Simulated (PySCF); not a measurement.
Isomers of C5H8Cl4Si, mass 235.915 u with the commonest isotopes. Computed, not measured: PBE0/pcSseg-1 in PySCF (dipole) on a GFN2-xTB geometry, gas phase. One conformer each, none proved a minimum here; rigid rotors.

Question: Order these by rotational constant C, largest first.
A. `[Cl:1][CH:2]([Cl:3])[C@@H:4]([Cl:5])[C@H:6]([Cl:7])[C@@H:8]1[CH2:9][SiH2:10]1` with Cl1–C2–C4–Cl5 59°, C2–C4–C6–Cl7 -60°, C4–C6–C8–C9 -82°
B. `[CH3:1]/[C:2](=[C:3](\[SiH3:4])[CH:5]([Cl:6])[Cl:7])[CH:8]([Cl:9])[Cl:10]` with C2–C3–C5–Cl6 64°, C1–C2–C8–Cl9 -67°
C. `[CH2:1]=[CH:2][CH2:3][C@H:4]([CH2:5][Cl:6])[Si:7]([Cl:8])([Cl:9])[Cl:10]` with C1–C2–C3–C4 116°, C2–C3–C4–C5 69°, C3–C4–C5–Cl6 62°

Answer: B (431.8 MHz), C (381.8 MHz), A (353.0 MHz).

Question: Order these by out-of-plane moment Σ m c² = (Ia + Ib − Ic)/2, smallest first.
A. `[CH2:1]=[CH:2][CH2:3][C@H:4]([CH2:5][Cl:6])[Si:7]([Cl:8])([Cl:9])[Cl:10]` with C1–C2–C3–C4 116°, C2–C3–C4–C5 69°, C3–C4–C5–Cl6 62°
B. `[Cl:1][CH:2]([Cl:3])[C@@H:4]([Cl:5])[C@H:6]([Cl:7])[C@@H:8]1[CH2:9][SiH2:10]1` with Cl1–C2–C4–Cl5 59°, C2–C4–C6–Cl7 -60°, C4–C6–C8–C9 -82°
C. `[CH3:1]/[C:2](=[C:3](\[SiH3:4])[CH:5]([Cl:6])[Cl:7])[CH:8]([Cl:9])[Cl:10]` with C2–C3–C5–Cl6 64°, C1–C2–C8–Cl9 -67°

Answer: B (208.76 u·Å²), A (209.89 u·Å²), C (298.87 u·Å²).

Question: Order these by rotational constant A, smallest first.
A. `[Cl:1][CH:2]([Cl:3])[C@@H:4]([Cl:5])[C@H:6]([Cl:7])[C@@H:8]1[CH2:9][SiH2:10]1` with Cl1–C2–C4–Cl5 59°, C2–C4–C6–Cl7 -60°, C4–C6–C8–C9 -82°
B. `[CH2:1]=[CH:2][CH2:3][C@H:4]([CH2:5][Cl:6])[Si:7]([Cl:8])([Cl:9])[Cl:10]` with C1–C2–C3–C4 116°, C2–C3–C4–C5 69°, C3–C4–C5–Cl6 62°
C. `[CH3:1]/[C:2](=[C:3](\[SiH3:4])[CH:5]([Cl:6])[Cl:7])[CH:8]([Cl:9])[Cl:10]` with C2–C3–C5–Cl6 64°, C1–C2–C8–Cl9 -67°

Answer: C (687.0 MHz), B (725.2 MHz), A (941.4 MHz).

```tsv
SMILES	point group	Ia (u·Å²)	Ib (u·Å²)	Ic (u·Å²)	κ	μa (D)	μb (D)	μc (D)
C/C(=C(\[SiH3])C(Cl)Cl)C(Cl)Cl	C1	735.68	1032.37	1170.30	-0.55	1.86	2.35	0.18
C=CC[C@H](CCl)[Si](Cl)(Cl)Cl	C1	696.93	1046.60	1323.75	-0.41	0.14	0.69	0.00
ClC(Cl)[C@@H](Cl)[C@H](Cl)[C@@H]1C[SiH2]1	C1	536.86	1312.25	1431.61	-0.89	2.54	0.91	1.27
```

Timing: 3 timed runs behind this (PBE0/pcSseg-1 NMR shielding; inputs of 18 atoms) took 1.9 to 2 min of wall time each, on one thread of Arm Neoverse N1. The hosts were shared with other jobs.
